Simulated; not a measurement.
```yaml
crystal:
  periodic: [false, false, false]
  atoms:
    - {symbol: F, position_ang: [0.395580, 1.314288, 1.914442]}
    - {symbol: C, position_ang: [0.262096, 0.531730, 0.856466]}
    - {symbol: C, position_ang: [1.197942, 0.091041, -0.006124]}
    - {symbol: Si, position_ang: [-0.216597, -0.669749, -0.884529]}
    - {symbol: N, position_ang: [-0.999272, 0.024008, 0.569262]}
    - {symbol: H, position_ang: [2.267941, 0.182732, 0.051145]}
    - {symbol: H, position_ang: [-0.693077, -0.042354, -2.142141]}
    - {symbol: H, position_ang: [-0.346634, -2.143439, -0.980754]}
    - {symbol: H, position_ang: [-1.779480, 0.665444, 0.605233]}
basis:
  gaussian: {orbitals: pcseg-2, nuclear_model: gaussian}
total_charge: -1
magnetization: {spin_polarized: true, initial_magnetization: 1}
hamiltonian: {xc: {name: HSE06}}
accuracy: high
```

```sh
$ dft run in.yaml --threads 2 --pin off --events-out ev --progress --plain --max-ram 4352MiB
```

Shortened log:

```
Functional definition: HSE06
3812 factors; integrals over basis functions are off by at most 4.4e-9 eV
103 factors; integrals over basis functions are off by at most 1.5e-9 eV
mean field evaluation 1: about -14205.0208 eV, gradient 4.4e1 eV
mean field evaluation 2: about -14183.2339 eV, gradient 8.0e1 eV
mean field evaluation 4: about -14213.2606 eV, gradient 1.0e1 eV
mean field evaluation 8: about -14213.8409 eV, gradient 6.4e-1 eV
mean field evaluation 16: about -14213.8437 eV, gradient 2.8e-3 eV
mean field evaluation 32: about -14213.8437 eV, gradient 9.4e-8 eV
mean field -14213.84366111 eV, -522.3491200566 hartree, gradient 4.8e-8 eV, S^2 0.751884; 8 other end points of the search recorded, 0 dependent functions left out
reference -14213.84366531 eV, -522.3491202109 hartree; 24, 23 occupied and 186, 187 virtual orbitals, 3812 factors
Total energy: -14213.84366531 eV, -522.3491202109 hartree
```

Run time 45 s (2 threads of an Arm Neoverse V1 on a shared host); peak host memory 1.5 GiB.
